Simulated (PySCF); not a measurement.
Harmonic spectrum computed at PBE0 in the def2-TZVP basis family (core potentials from Rb on, PySCF, no spin–orbit coupling):

```csv
symmetry,ω (cm⁻¹),"IR (km/mol, summed over degenerate members)"
π,126,32.9
σ+,266,7.5
σ+,738,117
```

Task: Which molecule gave it? In each, all ligands are bound to the one heavy central atom.
A. AlSI (singlet)
B. YSI (singlet)
C. PSI (singlet)
D. GaSI (singlet)
E. InSI (singlet)

Result: A. It has C∞v symmetry with Al–I 2.427 Å, Al–S 2.000 Å.

Time and hardware: 5 timed runs behind this took 22 s to 2.5 min of wall time each (median 33 s), on 2 to 4 threads of Intel Xeon 6975P-C (Granite Rapids), where recorded. Some shared hosts.
